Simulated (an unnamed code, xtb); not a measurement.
**C4H6F3N: which of two isomers lies lower**

Structure I is `N[C@@H]1C[C@H]1C(F)(F)F`, a singlet and structure II is `N[C@@H]1C[C@@H]1C(F)(F)F`, a singlet. Both are isolated molecules in the gas phase, relaxed with r2SCAN-D4/def2-SVP; the shapes shown needn't be the lowest conformers.

I (Å):

```yaml
atoms:
  - { symbol: C, position_ang: [0.3909, -0.4768, 0.3775] }
  - { symbol: C, position_ang: [-0.5916, -0.8855, -0.6687] }
  - { symbol: C, position_ang: [-1.1025, -0.3368, 0.6428] }
  - { symbol: C, position_ang: [-1.7821, -1.2442, 1.6076] }
  - { symbol: F, position_ang: [-1.7174, -0.7704, 2.8674] }
  - { symbol: F, position_ang: [-1.2219, -2.4734, 1.6139] }
  - { symbol: F, position_ang: [-3.0893, -1.4098, 1.3219] }
  - { symbol: N, position_ang: [1.2545, 0.6396, 0.1599] }
  - { symbol: H, position_ang: [0.8049, 1.3413, -0.4269] }
  - { symbol: H, position_ang: [1.4845, 1.0942, 1.0437] }
  - { symbol: H, position_ang: [0.8756, -1.3014, 0.9140] }
  - { symbol: H, position_ang: [-0.7036, -0.2433, -1.5480] }
  - { symbol: H, position_ang: [-0.7297, -1.9530, -0.8620] }
  - { symbol: H, position_ang: [-1.5212, 0.6754, 0.6474] }
```

II (Å):

```json
{"atom": "C", "x (Å)": "-0.1070", "y (Å)": "0.4470", "z (Å)": "0.8941"}
{"atom": "C", "x (Å)": "0.3987", "y (Å)": "-0.1008", "z (Å)": "-0.3990"}
{"atom": "C", "x (Å)": "0.0837", "y (Å)": "-1.0603", "z (Å)": "0.7247"}
{"atom": "C", "x (Å)": "-1.1063", "y (Å)": "-1.9530", "z (Å)": "0.6435"}
{"atom": "F", "x (Å)": "-1.7166", "y (Å)": "-2.0735", "z (Å)": "1.8417"}
{"atom": "F", "x (Å)": "-0.7809", "y (Å)": "-3.1964", "z (Å)": "0.2471"}
{"atom": "F", "x (Å)": "-2.0442", "y (Å)": "-1.4981", "z (Å)": "-0.2221"}
{"atom": "N", "x (Å)": "-1.3730", "y (Å)": "1.1054", "z (Å)": "0.9618"}
{"atom": "H", "x (Å)": "-1.8180", "y (Å)": "0.9303", "z (Å)": "1.8632"}
{"atom": "H", "x (Å)": "-2.0091", "y (Å)": "0.7538", "z (Å)": "0.2490"}
{"atom": "H", "x (Å)": "0.6466", "y (Å)": "0.9082", "z (Å)": "1.5446"}
{"atom": "H", "x (Å)": "-0.2966", "y (Å)": "-0.0949", "z (Å)": "-1.2448"}
{"atom": "H", "x (Å)": "1.4477", "y (Å)": "0.0404", "z (Å)": "-0.6714"}
{"atom": "H", "x (Å)": "0.9125", "y (Å)": "-1.5383", "z (Å)": "1.2575"}
```

Runs give these differences E(II) − E(I): GFN2-xTB +0.007 eV; HF/STO-3G +0.024 eV (at GFN2-xTB geometries); r2SCAN-D4/def2-SVP//GFN2-xTB −0.008 eV.

Task: Estimate E(II) − E(I) at the level CCSD(T)/def2-SVP + ΔMP2/def2-TZVPP.

Result: Too close to call at this level: CCSD(T)/def2-SVP + ΔMP2/def2-TZVPP gives E(II) − E(I) = +0.032 eV.

How the difference moves with the method:

```json
{"level": "GFN2-xTB", "geometry": "GFN2-xTB", "E(II) − E(I) (eV)": "+0.007", "departure from the last row (eV)": "−0.025", "job, with rough time for the two": "optimisation"}
{"level": "HF/STO-3G", "geometry": "GFN2-xTB", "E(II) − E(I) (eV)": "+0.024", "departure from the last row (eV)": "−0.008", "job, with rough time for the two": "single point, 1.4 s"}
{"level": "r2SCAN-D4/def2-SVP//GFN2-xTB", "geometry": "GFN2-xTB", "E(II) − E(I) (eV)": "−0.008", "departure from the last row (eV)": "−0.040", "job, with rough time for the two": "single point, 11 s"}
{"level": "r2SCAN-D4/def2-SVP", "geometry": "r2SCAN-D4/def2-SVP", "E(II) − E(I) (eV)": "−0.008", "departure from the last row (eV)": "−0.040", "job, with rough time for the two": "optimisation, 1.7 min"}
{"level": "HF/def2-SVP", "geometry": "r2SCAN-D4/def2-SVP", "E(II) − E(I) (eV)": "+0.031", "departure from the last row (eV)": "−0.001", "job, with rough time for the two": "part of the CCSD(T) run"}
{"level": "MP2/def2-SVP", "geometry": "r2SCAN-D4/def2-SVP", "E(II) − E(I) (eV)": "+0.011", "departure from the last row (eV)": "−0.021", "job, with rough time for the two": "part of the CCSD(T) run"}
{"level": "CCSD(T)/def2-SVP", "geometry": "r2SCAN-D4/def2-SVP", "E(II) − E(I) (eV)": "+0.007", "departure from the last row (eV)": "−0.025", "job, with rough time for the two": "single point"}
{"level": "CCSD(T)/def2-SVP + ΔMP2/def2-TZVPP", "geometry": "r2SCAN-D4/def2-SVP", "E(II) − E(I) (eV)": "+0.032", "departure from the last row (eV)": "", "job, with rough time for the two": "single point, 4.5 min"}
```

As drawn, both hold the same kinds of bond in the same numbers.

The largest departure from CCSD(T)/def2-SVP + ΔMP2/def2-TZVPP is that of r2SCAN-D4/def2-SVP//GFN2-xTB, 0.040 eV. The last row adds to CCSD(T) the change of the MP2 difference between the two basis sets, here +0.025 eV.

With thermal terms from frequencies at re-optimised GFN2-xTB minima (ideal gas, soft modes damped towards free rotors, one conformer each, 298.15 K, 1 atm): on the last row, ΔE + ΔZPE = +0.039, ΔH = +0.035, ΔG = +0.047 eV.

The correlated steps freeze 8 core orbitals. Programs: unnamed code, xtb 6.7.1; the last row on 2 threads of AMD EPYC 7R43 64-Core Processor (Zen 3) on a shared host.
